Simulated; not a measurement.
Polarisabilities and homonuclear dispersion coefficients (atomic units). Method: non-relativistic Kohn-Sham, exchange-only LDA, spin-polarised, spherical densities, point nucleus; open shells are filled with parallel spins first; computed with a radial shooting solver on a logarithmic mesh with Libxc functionals. Response by self-consistent Sternheimer equations with the Hartree and adiabatic exchange-only LDA kernel. For heavy and open-shell atoms this level of theory can miss by tens of per cent. "Uncoupled" leaves out the induced potential. Quadrupole and octupole values are given only where no p, d or f shell is open.

| species | configuration | alpha1 (bohr^3) | alpha1, uncoupled | C6 | recommended alpha1 |
|---|---|---|---|---|---|
| Fe | [Ar] 3d6 4s2 | 66.69 | 121.7 | 601.8 | 62 +/- 4 |
| Fe+ | [Ar] 3d6 4s1 | 25.39 | 36.73 | 127.6 | - |
| Fe2+ | [Ar] 3d6 | 4.175 | 5.209 | 12.20 | - |
| Fe3+ | [Ar] 3d5 | 1.980 | 2.449 | 4.887 | - |
| Fe4+ | [Ar] 3d4 | 1.226 | 1.579 | 2.595 | - |
| Fe5+ | [Ar] 3d3 | 0.8720 | 1.184 | 1.584 | - |
| Fe6+ | [Ar] 3d2 | 0.6824 | 0.9812 | 1.063 | - |

Recommended values: Schwerdtfeger and Nagle, table of static dipole polarisabilities (2023 update), measured or computed.

Timing: 7 timed runs behind this took 0.59 to 0.87 s of wall time each (median 0.62 s), on one thread (processor not recorded).
